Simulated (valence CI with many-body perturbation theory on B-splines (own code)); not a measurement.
The numbers below are computed, except where a source is named.
Sensitivity of CI+MBPT for Fm⁹³⁺

Method: relativistic CI+MBPT: five valence electrons over a frozen Dirac-Fock core [He], radial functions for each j: 6 s, 6 p, 5 d, 3 f, 1 g, with the one-electron correlation potential Σ1 (screened to all orders), the two-electron term Σ2, the three-electron term Σ3, Breit, model QED; selected single and double excitations, second order for the rest, scaled by the run's own slope (own B-spline code, finite nucleus).

The last digits are not significant, and no measured levels were compared; by estimate large intervals hold to a few tenths of a per cent, small ones and those within an open d or f shell to about a per cent. Among the levels kept, up to 1900 cm⁻¹ of a level comes from second order outside the variational space, and about a tenth of that is noise between levels of different J, which matters for small intervals.

The reference run has the lowest level (2s^2 2p1/2^2 2p3/2) J=3/2 and an ionisation energy of 31811.1 eV. Its largest variational space holds 10000 state functions.

Levels are named by their leading jj configuration (3d3/2^4 stands for four electrons in 3d with j = 3/2), which in mixed levels can hold well under half, so a name can repeat and another be missing. Letters in brackets count levels of one name in rising energy.

Changed runs:
A. box radius (bohr) 0.62094 → 2.64; lowest core n in screening and Σ2 1 → 3
B. highest l with Σ1, explicit Σ2 and valence Breit (higher l get mean screening factors) 3 → 0
C. Breit term on → off
D. scale of Σ1 1 → 0 (bad on purpose)

Excitation energies of the reference run in eV, and shifts in cm⁻¹:

| Level | Reference | B | C | D |
| --- | --- | --- | --- | --- |
| (2s^2 2p1/2 2p3/2^2) J=3/2 | 6020 | +14024 | +606468 | -4925 |
| (2s^2 2p1/2 2p3/2^2) J=5/2 | 6038 | +222921 | +815917 | -4921 |
| (2s^2 2p1/2 2p3/2^2) J=1/2 | 6129 | -49000 | +544828 | -4933 |
| (2s 2p1/2^2 2p3/2^2) J=5/2 | 6592 | +7203 | +294175 | +391 |
| (2s 2p1/2^2 2p3/2^2) J=1/2 | 6759 | -223277 | +64097 | +379 |
| (2s 2p1/2^2 2p3/2^2) J=3/2 | 6761 | -97001 | +188452 | +386 |
| (2s^2 2p3/2^3) J=3/2 | 12179 | -22382 | +1164224 | -9849 |
| (2s 2p1/2 2p3/2^3) J=3/2 [a] | 12667 | -128105 | +754604 | -4550 |
| (2s 2p1/2 2p3/2^3) J=5/2 | 12709 | +114952 | +996927 | -4538 |
| (2s 2p1/2 2p3/2^3) J=1/2 | 12829 | -133901 | +746507 | -4547 |
| (2s 2p1/2 2p3/2^3) J=3/2 [b] | 12830 | -22888 | +858120 | -4546 |
| (2p1/2^2 2p3/2^3) J=3/2 | 13462 | -143766 | +338568 | +710 |
| Ionisation energy (eV) | 31811.1 | +15.1 | +31.7 | -0.29 |

Run A: It gave no result: the setting left no core shell for the response of the core. The program said: "need at least one array to concatenate".

Run times: 4 timed runs behind this (1 unconverged or failed) lasted 7.1 to 8.3 s of wall time each, on one thread of Arm Neoverse V2. The hosts were shared with other jobs.
